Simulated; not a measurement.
The numbers below are computed, except where a source is named.
Hf, 72 electrons, occupied as [Xe] 4f14 5d2 6s2. Level of theory: scalar-relativistic Kohn-Sham, PBE, spin-polarised, spherical densities, finite nucleus; open shells are filled with parallel spins first (spin-orbit coupling, left out, can overturn this in heavy ions); Fermi nuclear charge, rms radius 5.347 fm (a radial shooting solver on a logarithmic mesh with Libxc functionals).

Unscreened Slater integrals over Kohn-Sham orbitals (cm^-1). They are taken over the spin-up orbitals.

| integral | value |
|---|---|
| F0(5d,5d) | 81830 |
| F2(5d,5d) | 39746 |
| F4(5d,5d) | 25358 |
| F0(5d,6s) | 65612 |
| G2(5d,6s) | 22489 |
| F0(5d,4f) | 110720 |
| F2(5d,4f) | 22285 |
| F4(5d,4f) | 10181 |
| G1(5d,4f) | 9681.1 |
| G3(5d,4f) | 7704.2 |
| G5(5d,4f) | 5826.6 |
| F0(5d,5p) | 101950 |
| F2(5d,5p) | 44072 |
| G1(5d,5p) | 49298 |
| G3(5d,5p) | 29916 |
| F0(6s,6s) | 58265 |
| F0(6s,4f) | 76701 |
| G3(6s,4f) | 2209.6 |
| F0(6s,5p) | 73222 |
| G1(6s,5p) | 5324.0 |
| F0(4f,4f) | 301480 |
| F2(4f,4f) | 142600 |
| F4(4f,4f) | 89347 |
| F6(4f,4f) | 64246 |
| F0(4f,5p) | 178910 |
| F2(4f,5p) | 58098 |
| G2(4f,5p) | 28379 |
| G4(4f,5p) | 22117 |
| F0(5p,5p) | 146990 |
| F2(5p,5p) | 78869 |

Derived for the open shells (J is the average intra-shell exchange parameter used in DFT+U). 5d: Racah B = F2/49 - 5 F4/441 = 523.6 cm^-1, C = 35 F4/441 = 2013 cm^-1, C/B = 3.84, F4/F2 = 0.638, J = (F2 + F4)/14 = 4650 cm^-1.

Timing: the run behind this needed 0.3 s (wall time) on one thread (processor not recorded).
